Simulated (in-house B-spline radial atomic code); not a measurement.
The outermost shell (largest non-relativistic mean radius) with and without relativity; Dirac values are averaged over j. Computed with a radial B-spline atomic code at the basis-set limit: non-relativistic Hartree-Fock and Dirac-Hartree-Fock, averages of the configuration (point nuclei without relativity, finite nuclei with it).

For ions that NIST doesn't list, the configuration is carried over from the isoelectronic series.

```csv
ion,configuration,outermost shell,radius non-relativistic (bohr),radius Dirac (bohr),radius change (%),level non-relativistic (eV),level Dirac (eV)
Db+,[Rn] 5f14 6d2 7s2,7s,3.6822,3.0106,-18.24,-12.017,-15.317
Sg+,[Rn] 5f14 6d3 7s2,?,?,?,?,?,?
Bh+,[Rn] 5f14 6d4 7s2,?,?,?,?,?,?
Hs+,[Rn] 5f14 6d5 7s2,7s,3.4051,2.6756,-21.424,-13.110,-18.025
Mt+,[Rn] 5f14 6d6 7s2,7s,3.3312,2.5839,-22.435,-13.424,-18.909
Ds+,[Rn] 5f14 6d7 7s2,7s,3.264,2.499,-23.438,-13.720,-19.799
```

(1) Fill in the row of Sg+.

(2) Fill in the row of Bh+.

Answers

(1) outermost shell: 7s; radius non-relativistic (bohr): 3.5783; radius Dirac (bohr): 2.8863; radius change (%): -19.339; level non-relativistic (eV): -12.412; level Dirac (eV): -16.24.

(2) outermost shell: 7s; radius non-relativistic (bohr): 3.4868; radius Dirac (bohr): 2.7757; radius change (%): -20.394; level non-relativistic (eV): -12.774; level Dirac (eV): -17.138.

Timing: 12 timed runs behind this needed 0.14 to 3 s of wall time each (median 1.1 s), on one thread (processor not recorded).
